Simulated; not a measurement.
Results of a calculation; reference values are marked as such.
Dy V, configuration [Xe] 4f8. Level of theory: scalar-relativistic Kohn-Sham, XLYP, spin-polarised, spherical densities, finite nucleus; open shells are filled with parallel spins first (spin-orbit coupling, left out, can overturn this in heavy ions); Fermi nuclear charge, rms radius 5.2218 fm (a radial shooting solver on a logarithmic mesh with Libxc functionals).

Normalised radial functions P(r) = r R(r), r in bohr:

r,4d down,5s up,5d down
0.003681,0.0004,0.1247,0.0001
0.004251,0.0005,0.1352,0.0002
0.004909,0.0008,0.1454,0.0002
0.00567,0.0012,0.1549,0.0004
0.006548,0.0018,0.1631,0.0005
0.007562,0.0026,0.1693,0.0008
0.008733,0.0038,0.1726,0.0011
0.01009,0.0056,0.1721,0.0017
0.01165,0.0082,0.1665,0.0025
0.01345,0.0120,0.1546,0.0036
0.01554,0.0174,0.1353,0.0052
0.01794,0.0252,0.1074,0.0075
0.02072,0.0361,0.0703,0.0108
0.02374,0.0504,0.0269,0.0151
0.02742,0.0710,-0.0270,0.0213
0.03166,0.0991,-0.0867,0.0297
0.03657,0.1364,-0.1482,0.0409
0.04223,0.1851,-0.2052,0.0554
0.04877,0.2468,-0.2499,0.0738
0.05632,0.3226,-0.2730,0.0964
0.06505,0.4119,-0.2653,0.1229
0.07512,0.5118,-0.2195,0.1524
0.08676,0.6160,-0.1332,0.1829
0.1002,0.7134,-0.0116,0.2109
0.1157,0.7886,0.1303,0.2317
0.1336,0.8220,0.2674,0.2391
0.1543,0.7920,0.3671,0.2266
0.1782,0.6794,0.3963,0.1884
0.2058,0.4730,0.3314,0.1215
0.2358,0.1943,0.1809,0.0336
0.2724,-0.1695,-0.0495,-0.0778
0.3145,-0.5645,-0.3008,-0.1934
0.3633,-0.9372,-0.5021,-0.2931
0.4195,-1.2311,-0.5842,-0.3551
0.4845,-1.4004,-0.5039,-0.3607
0.5595,-1.4243,-0.2623,-0.3003
0.6462,-1.3139,0.0916,-0.1763
0.7463,-1.1067,0.4772,-0.0025
0.8619,-0.8526,0.8075,0.1989
0.9954,-0.6000,1.0155,0.4021
1.15,-0.3840,1.0715,0.5814
1.328,-0.2218,0.9869,0.7146
1.533,-0.1143,0.8052,0.7862
1.771,-0.0518,0.5840,0.7906
2.045,-0.0203,0.3755,0.7326
2.343,-0.0072,0.2201,0.6338
2.706,-0.0020,0.1095,0.5021
3.125,-0.0005,0.0468,0.3623
3.609,-0.0001,0.0166,0.2309
4.168,0.0000,0.0048,0.1276
4.813,0.0000,0.0011,0.0609
5.559,0.0000,0.0002,0.0247
6.42,0.0000,0.0000,0.0083

4d down: eigenvalue -203.50 eV, 1 radial node at r = 0.255 bohr, <r> = 0.606 bohr, 90 % of the charge inside 0.909 bohr. 5s up: eigenvalue -96.076 eV, 4 radial nodes at r = 0.0256, 0.101, 0.265, 0.624 bohr, <r> = 1.24 bohr, 90 % of the charge inside 1.77 bohr. 5d down (empty): eigenvalue -37.360 eV, 2 radial nodes at r = 0.247, 0.748 bohr, <r> = 1.96 bohr, 90 % of the charge inside 2.91 bohr.

The run behind this needed 0.34 s (wall time) on one thread (processor not recorded).
